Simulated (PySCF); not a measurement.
Can point charges reproduce the dipole moment of `O(C([SiH3])=O)CO[SiH3]`?

Coordinates (GFN2-xTB, Å) and charges (e) from the PBE0/pcSseg-1 density (PySCF):

```json
{"atom": "O1", "x": "-0.141", "y": "-1.299", "z": "0.340", "Mulliken": "-0.4130", "IAO": "-0.4378", "Hirshfeld": "-0.2201", "ESP-fitted": "-0.4732"}
{"atom": "C2", "x": "-0.884", "y": "-0.553", "z": "-0.248", "Mulliken": "+0.2259", "IAO": "+0.2759", "Hirshfeld": "+0.1293", "ESP-fitted": "+0.4964"}
{"atom": "Si3", "x": "-2.726", "y": "-0.210", "z": "0.143", "Mulliken": "+0.5386", "IAO": "+0.5785", "Hirshfeld": "+0.3264", "ESP-fitted": "+0.3195"}
{"atom": "O4", "x": "-0.495", "y": "0.189", "z": "-1.296", "Mulliken": "-0.4546", "IAO": "-0.3500", "Hirshfeld": "-0.1082", "ESP-fitted": "-0.3634"}
{"atom": "C5", "x": "0.866", "y": "0.077", "z": "-1.688", "Mulliken": "+0.3394", "IAO": "+0.1280", "Hirshfeld": "+0.0764", "ESP-fitted": "+0.1836"}
{"atom": "O6", "x": "1.708", "y": "0.783", "z": "-0.885", "Mulliken": "-0.6320", "IAO": "-0.6223", "Hirshfeld": "-0.2230", "ESP-fitted": "-0.3958"}
{"atom": "Si7", "x": "2.149", "y": "0.488", "z": "0.667", "Mulliken": "+0.7151", "IAO": "+0.8624", "Hirshfeld": "+0.3617", "ESP-fitted": "+0.5509"}
{"atom": "H8", "x": "-3.139", "y": "-1.167", "z": "1.165", "Mulliken": "-0.0688", "IAO": "-0.1040", "Hirshfeld": "-0.0625", "ESP-fitted": "-0.0728"}
{"atom": "H9", "x": "-2.810", "y": "1.168", "z": "0.624", "Mulliken": "-0.0652", "IAO": "-0.0979", "Hirshfeld": "-0.0611", "ESP-fitted": "-0.0600"}
{"atom": "H10", "x": "-3.467", "y": "-0.371", "z": "-1.105", "Mulliken": "-0.0719", "IAO": "-0.1018", "Hirshfeld": "-0.0644", "ESP-fitted": "-0.0765"}
{"atom": "H11", "x": "0.909", "y": "0.494", "z": "-2.700", "Mulliken": "+0.1235", "IAO": "+0.1669", "Hirshfeld": "+0.0562", "ESP-fitted": "+0.1033"}
{"atom": "H12", "x": "1.132", "y": "-0.991", "z": "-1.700", "Mulliken": "+0.1077", "IAO": "+0.1309", "Hirshfeld": "+0.0378", "ESP-fitted": "+0.0972"}
{"atom": "H13", "x": "1.068", "y": "0.805", "z": "1.600", "Mulliken": "-0.1202", "IAO": "-0.1488", "Hirshfeld": "-0.0855", "ESP-fitted": "-0.0935"}
{"atom": "H14", "x": "2.611", "y": "-0.884", "z": "0.838", "Mulliken": "-0.1049", "IAO": "-0.1398", "Hirshfeld": "-0.0778", "ESP-fitted": "-0.0893"}
{"atom": "H15", "x": "3.215", "y": "1.479", "z": "0.719", "Mulliken": "-0.1195", "IAO": "-0.1400", "Hirshfeld": "-0.0852", "ESP-fitted": "-0.1264"}
```

Problem. Form Σ q r in debye for every column and set it beside the full dipole.

Solution. The full density gives (-1.36, -0.03, -0.74) D, 1.55 D in size; dipole vectors point from the negative to the positive end.

```tsv
scheme	μx	μy	μz	size (D)	share of the full size (%)	angle to the full dipole (°)
Mulliken	-2.58	-0.49	0.04	2.63	170	31
IAO	-1.94	-0.16	0.15	1.96	126	33
Hirshfeld	-1.63	0.11	-0.62	1.75	113	9
ESP-fitted	-1.30	-0.04	-0.75	1.50	97	2
```

Problem. Which set comes closest?

Solution. Length of the difference vector: ESP-fitted 0.07 D, Hirshfeld 0.33 D, IAO 1.07 D, Mulliken 1.52 D. Closest: ESP-fitted. ESP charges are fitted to the potential around the molecule, whose slowest-falling term is the dipole's. 

Problem. What is left for the Hirshfeld atoms' own dipoles?

Solution. The shares of the density sum to the whole, so what Σ q r misses lies in dipoles about the nuclei. The atomic dipoles sum to (-1.36, -0.03, -0.74) − (-1.63, 0.11, -0.62) = (0.27, -0.14, -0.12) D, 0.33 D in size.

Problem. With the origin at the mean of the coordinates, (0.000, 0.001, -0.235) Å, which are the largest single terms, by size, of the Mulliken dipole along the direction of the full one?

Solution. Si7 -7.99, Si3 +5.74, O6 +3.66, O4 -2.05, H15 +1.90 D; all 15 atoms together +2.26 D. The single terms depend on the origin, their sum doesn't.

Problem. Give the size of the full dipole in other units.

Solution. 1.55 D = 0.609 au = 0.322 e·Å = 5.16 × 10⁻³⁰ C·m.

Geometry: GFN2-xTB, one conformer, isolated molecule.

The values belong to the conformer `[O:1]=[C:2]([SiH3:3])[O:4][CH2:5][O:6][SiH3:7]`: O1–C2–O4–C5 -1°, C2–O4–C5–O6 -78°, O4–C5–O6–Si7 71°.

The PBE0/pcSseg-1 NMR shielding run behind this (15 atoms in its input) needed 42 s on one thread of Arm Neoverse N1, with a peak memory of 0.78 GiB. The host was shared with other jobs, which can slow a run.
